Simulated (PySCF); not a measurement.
**Static response to an electric field**

Species: C₅H₁₂N₂Si.
Structure used (PBE0-D3(BJ)/def2-SVP), in Å, numbered top down from 1:
```
atom  x, y, z in Å
C1    -2.5342   -0.5475   -0.8015
C2    -1.5135   -1.0994   -0.1435
C3    -0.5492   -0.3639    0.7299
C4     0.9027   -0.4986    0.2709
C5     1.1309    0.0828   -1.1287
N6     2.5567    0.3249   -1.2511
Si7    3.2458    0.7182    0.2932
N8     1.8141    0.2234    1.1465
H9    -3.2022   -1.1442   -1.4283
H10   -2.7421    0.5253   -0.7317
H11   -1.3425   -2.1797   -0.2450
H12   -0.8044    0.7070    0.7832
H13   -0.6174   -0.7602    1.7600
H14    1.1520   -1.5819    0.2294
H15    0.5218    1.0060   -1.2322
H16    0.7702   -0.6268   -1.8922
H17    2.8651    0.7066   -2.1356
H18    3.5921    2.1591    0.5328
H19    4.4991   -0.0545    0.5865
H20    1.7953   -0.0600    2.1183
```

Level: PBE0/def2-SVPD (PySCF), static field, nuclei fixed, core orbitals frozen in the response. The polarisability tensor in these axes (au):

```
x   123.58   6.59  10.95
y     6.59  88.26   0.56
z    10.95   0.56  91.38
```

Q: What are the eigenvalues, a third of the trace, and Δα (Δα² = ½Σ(αi − αj)² over the three pairs)?

A: Principal values 86.16, 89.05 and 128.00 au; mean 101.07 au = 14.98 Å³ = 16.66 × 10⁻⁴⁰ C²·m²/J; Δα = 40.47 au (40 % of the mean).

Q: What is the dipole moment, and where does it point?

A: (-0.46, -0.32, -0.12) D, 0.58 D in size, pointing from the negative to the positive side. Measured along this direction, the outermost atoms are H18 at the negative end and H9 at the positive end.

Q: Orientational against electronic polarisability at 400 K (dilute gas, rigid molecules)?

A: In Gaussian units μ²/3kT = 2.00 Å³ against 14.98 Å³, a ratio of 0.13; the Debye molar polarisation (4π/3)N_A(α + μ²/3kT) is 42.8 cm³/mol, leaving out the vibrational part.

Q: What molar refraction does this α imply?

A: Lorentz–Lorenz: R = (4π/3)N_A α = 2.5225 cm³/(mol·Å³) × 14.98 Å³ = 37.8 cm³/mol, in the limit of long wavelengths.

Q: Along which axes do the principal values lie, and how far do the nuclei extend along each?

A: Largest value along (0.94, 0.16, 0.28), where the nuclei span 8.03 Å; middle along (-0.14, -0.59, 0.79), 4.44 Å; least along (-0.30, 0.79, 0.54), 2.96 Å. The response follows the extents in order.

Q: Refractivity n − 1 of an ideal gas of it at 400 K and 1 atm, from the electronic α?

A: N = p/kT = 1.8347 × 10¹⁹ cm⁻³, so n − 1 = 2π × N × 14.98 × 10⁻²⁴ cm³ = 1727 × 10⁻⁶ at long wavelengths.

The structure is a single PBE0-D3(BJ)/def2-SVP conformer in the gas phase; no vibrational or solvent corrections.

Run time: the TDDFT PBE0/def2-SVPD run behind this (20 atoms in its input) took 65 s on one thread of Arm Neoverse V2, with a peak memory of 1.1 GiB. The host was shared with other jobs, which can slow a run.
